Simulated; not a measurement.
A geometry relaxed with B3LYP-D3(BJ)/def2-TZVPD run with an electronic-structure code, charge -1, multiplicity 1:

```xyz
3

F     -1.1067    -0.2769     0.0000
B     -0.0004     0.5521     0.0000
F      1.1071    -0.2752     0.0000
```

**Question.** Write the SMILES and the bond lengths and angles.

**Answer.** `F[B-]F`
Bonds (Å): F1–B2 1.382, B2–F3 1.382. Bond angles (°): F1–B2–F3 106.4.
